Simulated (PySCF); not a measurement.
Computed structure and properties of GdCl3(py)

System: GdCl3(py) (singlet in the valence; each metal's 4f electrons, 7 of them, lie in its core potential, out of spins and levels); start: template (Cs). Method: PySCF 2.14.0, RKS TPSS, Gd lcecp-1-SVP with ECP53, Cl def2-SVP, N def2-SVP, C def2-SVP, H def2-SVP; non-relativistic Hamiltonian with scalar-relativistic core potentials where named; density fitting; no spin-orbit coupling.

Input of the relaxation:

```python
mol = gto.M(atom='''
Gd     0.36815    -0.36815     0.36815
Cl     1.88905     1.15275     1.88905
Cl    -1.15275    -1.88905     1.88905
Cl     1.88905    -1.88905    -1.15275
N     -1.09395     1.09395    -1.09395
C     -1.49815     2.31135    -0.68495
C     -1.49815     0.68495    -2.31135
C     -2.30065     3.14915    -1.45215
C     -2.30065     1.45215    -3.14915
C     -2.71055     2.71055    -2.71055
H     -1.15745     2.61415     0.29915
H     -1.15745    -0.29915    -2.61415
H     -2.59515     4.12245    -1.06775
H     -2.59515     1.06775    -4.12245
H     -3.33985     3.33985    -3.33985''',
    basis={'Gd': 'lcecp-1-SVP', 'Cl': 'def2-SVP', 'N': 'def2-SVP', 'C': 'def2-SVP', 'H': 'def2-SVP'},
    ecp={'Gd': 'lcecp-1-SVP'},
    charge=0, spin=0)
mf = dft.RKS(mol, xc='TPSS')
mf.grids.atom_grid = (50, 194)  # f atoms: unpruned, at least (60, 302)
mf = mf.density_fit()  # fitting sets: Gd AutoAux, Cl def2-universal-JKFIT, N def2-universal-JKFIT, C def2-universal-JKFIT, H def2-universal-JKFIT
mf.conv_tol = 1e-08; mf.max_cycle = 55
mf.kernel(dm0)  # dm0: converged density of the start geometry
# quasi-Newton relaxation in Cartesian coordinates to a largest gradient under 0.00045 Eh/bohr, steps kept in the point group
```

Run from Python with OMP_NUM_THREADS=4; the lines above give its settings. Where DIIS fails, smearing, a level shift and second-order steps follow.
It took 4.3 min on 4 threads of Arm Neoverse V2 (shared host), from the converged density of the start.

Course of the relaxation:

```
step  energy above end (eV)  largest force component within the symmetry (eV/Å)
   0                 0.3528                                               0.838
   1                 0.1587                                               0.480
   2                 0.1261                                               0.331
   3                 0.0930                                               0.158
   4                 0.0930                                               0.303
   5                 0.0842                                               0.220
   6                 0.0743                                               0.156
   7                 0.0619                                               0.121
  12                 0.0024                                               0.100
  13                 0.0011                                               0.086
  14                 0.0007                                               0.056
  15                 0.0006                                               0.028
  16                 0.0002                                               0.016
  17                 0.0000                                               0.005
```
(The steps between are left out.)

Relaxed geometry (Cs):

```xyz
15

Gd    0.4007   -0.4036    0.4036
Cl    1.5738    1.4592    1.6626
Cl   -1.4537   -1.6178    1.6178
Cl    1.5738   -1.6626   -1.4592
N    -0.9886    1.0448   -1.0448
C    -1.3965    2.2601   -0.6097
C    -1.3965    0.6097   -2.2601
C    -2.2333    3.0797   -1.3713
C    -2.2333    1.3713   -3.0797
C    -2.6594    2.6277   -2.6277
H    -1.0251    2.5734    0.3732
H    -1.0251   -0.3732   -2.5734
H    -2.5379    4.0551   -0.9817
H    -2.5379    0.9817   -4.0551
H    -3.3144    3.2482   -3.2482
```

| contact | Å |
| --- | --- |
| Gd1–Cl2 (Cl) | 2.536 |
| Gd1–Cl3 (Cl) | 2.527 |
| Gd1–Cl4 (Cl) | 2.536 |
| Gd1–N5 (py) | 2.475 |

On the finer grid (75, 302):

- HOMO: -6.93 eV
- LUMO: -3.35 eV
- Dipole about the centre of mass: 8.41 D
- Set of Mulliken populations of Gd1 outside the core potential: s 2.28, p 6.37, d 1.45, f 0.04
- D3(BJ) dispersion energy (not in the energies): -0.719 eV

```csv
atom,Mulliken (e),Löwdin (e),spin (e)
Gd1,0.86,-0.17,0.00
Cl2,-0.37,-0.07,0.00
Cl3,-0.35,-0.06,0.00
Cl4,-0.37,-0.07,0.00
N5,-0.34,-0.05,0.00
C6,0.14,0.09,0.00
C7,0.14,0.09,0.00
C8,-0.03,-0.01,0.00
C9,-0.03,-0.01,0.00
C10,0.07,0.04,0.00
H11,0.08,0.06,0.00
H12,0.08,0.06,0.00
H13,0.04,0.05,0.00
H14,0.04,0.05,0.00
H15,0.04,0.04,0.00
```

The 4f levels lie in the core potential and are missing. Their spin isn't counted.

No frequency check is given here. The steps kept the symmetry Cs of the start, so a lower state may lie off it.

Taking off one Cl (charge -1, singlet; the rest: singlet) in vacuum, both parts rigid, costs 8.50 eV; the small basis without counterpoise inflates it. Most of it is the attraction of opposite charges; other ways to part are cheaper, and one spin state was tried for the rest.

Rigid scan of Cl along the line from its metal, all other atoms held (where the atom bridges, its other bond changes as well):

| distance to Cl2 (Å) | energy (eV) |
| --- | --- |
| 2.24 | 0.734 |
| 2.34 | 0.289 |
| 2.44 | 0.067 |
| 2.54 | 0.000 |
| 2.64 | 0.044 |
| 2.74 | 0.162 |
| 2.94 | 0.531 |
| 3.24 | 1.214 |
| 3.64 | 2.102 |
| 4.14 | 3.013 |

Taking off one py (charge 0, singlet; the rest: singlet) in vacuum, both parts rigid, costs 1.66 eV; the small basis without counterpoise inflates it.

Rigid scan of py along the line from its metal, all other atoms held (where the atom bridges, its other bond changes as well):

```tsv
distance to N5 (Å)	energy (eV)
2.18	0.427
2.28	0.166
2.38	0.038
2.48	0.000
2.58	0.023
2.68	0.086
2.88	0.269
3.18	0.572
3.58	0.906
4.08	1.182
```

One start shape was tried, so this needn't be the lowest isomer.

An lcecp potential fixes the number of 4f electrons, so in runs with it no electron can move into or out of that shell.
